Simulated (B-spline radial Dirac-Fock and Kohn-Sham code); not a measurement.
## Auger decay of the 3d5/2 hole in Lr²⁺

System: Lr²⁺ in the configuration [Rn] 5f14 7s1.

The computed values come from a B-spline atomic structure program: independent-particle rates on relativistic LDA orbitals of the hole state (multipoles up to L = 3, Coulomb Auger matrix elements, transition energies from Dirac-Fock). Kinetic energies are configuration averages from the vacuum level; the two-hole energies are estimated from single-hole states.

```tsv
transition	kinetic energy (eV)	width (meV)	share (%)
M5-N1N5	1514.5	140	3.0
M5-N2N5	1724.9	139	2.9
M5-N3N5	2178.1	190	4.0
M5-N4N5	2504.3	278	5.9
M5-N5N5	2583.5	301	6.4
M5-N4N7	2961.3	173	3.7
M5-N5N6	3018.5	272	5.8
M5-N5N7	3042.9	442	9.4
M5-N6N7	3474.7	806	17.1
M5-N7N7	3497.6	546	11.6
```

The listed channels hold 70 % of the non-radiative rate. Summed by principal shells, of 4.72 eV in all: MNN 76.3 %, MNO 21.4 %, MOO 1.5 %, MNP 0.7 %.
